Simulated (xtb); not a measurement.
xtb input (GFN1-xTB):

```bash
xtb mol.xyz --gfn 1 --sp --chrg 1 --uhf 0
```
mol.xyz:
```
3

Cu    -0.00000000    -0.00000000    -0.82799153
C      0.00000000     0.00000000     1.07847032
O      0.00000000     0.00000000     2.19261656
```

End of the output:

```
         :::::::::::::::::::::::::::::::::::::::::::::::::::::
         ::                     SUMMARY                     ::
         :::::::::::::::::::::::::::::::::::::::::::::::::::::
         :: total energy             -10.730228982370 Eh    ::
         :: gradient norm              0.010398793873 Eh/a0 ::
         :: HOMO-LUMO gap              2.581826092116 eV    ::
         ::.................................................::
         :: SCC energy               -10.818366417047 Eh    ::
         :: -> electrostatic           0.163359101463 Eh    ::
         :: repulsion energy           0.088668877905 Eh    ::
         :: dispersion energy         -0.000531443228 Eh    ::
         :: halogen bond corr.         0.000000000000 Eh    ::
         :: add. restraining           0.000000000000 Eh    ::
         :: total charge               1.000000000000 e     ::
         :::::::::::::::::::::::::::::::::::::::::::::::::::::

           -------------------------------------------------
          |                Property Printout                |
           -------------------------------------------------

    * Orbital Energies and Occupations

         #    Occupation            Energy/Eh            Energy/eV
      -------------------------------------------------------------
         1        2.0000           -1.1173995             -30.4060
         2        2.0000           -0.9420861             -25.6355
         3        2.0000           -0.9111552             -24.7938
         4        2.0000           -0.9111552             -24.7938
         5        2.0000           -0.7952379             -21.6395
         6        2.0000           -0.6723035             -18.2943
         7        2.0000           -0.6723035             -18.2943
         8        2.0000           -0.6700214             -18.2322
         9        2.0000           -0.6700214             -18.2322
        10        2.0000           -0.6632213             -18.0472 (HOMO)
        11                         -0.5683409             -15.4653 (LUMO)
        12                         -0.5683409             -15.4653
        13                         -0.5464452             -14.8695
        14                         -0.3917366             -10.6597
        15                         -0.3917366             -10.6597
        16                          0.0260287               0.7083
        17                          0.8110815              22.0707
      -------------------------------------------------------------
Note: The following floating-point exceptions are signalling: IEEE_DENORMAL
normal termination of xtb
                  HL-Gap            0.0948804 Eh            2.5818 eV
             Fermi-level           -0.6157811 Eh          -16.7563 eV

  Mulliken/CM5 charges         n(s)   n(p)   n(d)
     1Cu    0.68923  0.74597   0.291  0.201  9.818
     2C     0.43137  0.42548   1.310  2.259  0.000
     3O    -0.12060 -0.17144   1.707  4.414  0.000

Wiberg/Mayer (AO) data.
largest (>0.10) Wiberg bond orders for each atom

 ---------------------------------------------------------------------------
     #   Z sym  total        # sym  WBO       # sym  WBO       # sym  WBO
 ---------------------------------------------------------------------------
     1  29 Cu   0.937 --     2 C    0.834     3 O    0.104
     2   6 C    3.297 --     3 O    2.464     1 Cu   0.834
     3   8 O    2.568 --     2 C    2.464     1 Cu   0.104
 ---------------------------------------------------------------------------

Topologies differ in total number of bonds
Writing topology from bond orders to xtbtopo.mol

 dipole moment from electron density (au)
     X       Y       Z
   0.0000  -0.0000  -1.4542  total (Debye):    3.696

           -------------------------------------------------
          | TOTAL ENERGY              -10.730228982370 Eh   |
          | GRADIENT NORM               0.010398793873 Eh/α |
          | HOMO-LUMO GAP               2.581826092116 eV   |
           -------------------------------------------------

------------------------------------------------------------------------
------------------------------------------------------------------------
 total:
 SCF:
```
